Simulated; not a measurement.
Problem. Method: Dirac Kohn-Sham, BLYP, spin-unpolarised, spherical densities, finite nucleus; open shells fill j = l - 1/2 first; Fermi nuclear charge, rms radius of each element as measured or else 0.836 A^(1/3) + 0.57 fm; computed with a radial shooting solver on a logarithmic mesh with Libxc functionals. Each species is in its NIST ground configuration. Rank Cf2+, Pu2+, U2+, Bk2+, No2+, Pa2+, Th2+, Np2+, Fm2+, Md2+, Es2+, Cm2+, Ac2+, Lr2+, Am2+ by Delta-SCF ionisation energy (eV), largest first.

Solution. No2+ 27.110, Md2+ 26.404, Fm2+ 25.667, Es2+ 24.895, Cf2+ 24.087, Bk2+ 23.240, Cm2+ 22.349, Lr2+ 22.020, Pu2+ 21.541, Am2+ 21.411, Np2+ 20.457, U2+ 19.302, Pa2+ 18.159, Th2+ 17.795, Ac2+ 17.594.

Time and hardware: 30 timed runs behind this took 0.14 to 0.17 s of wall time each (median 0.16 s), on one thread (processor not recorded).
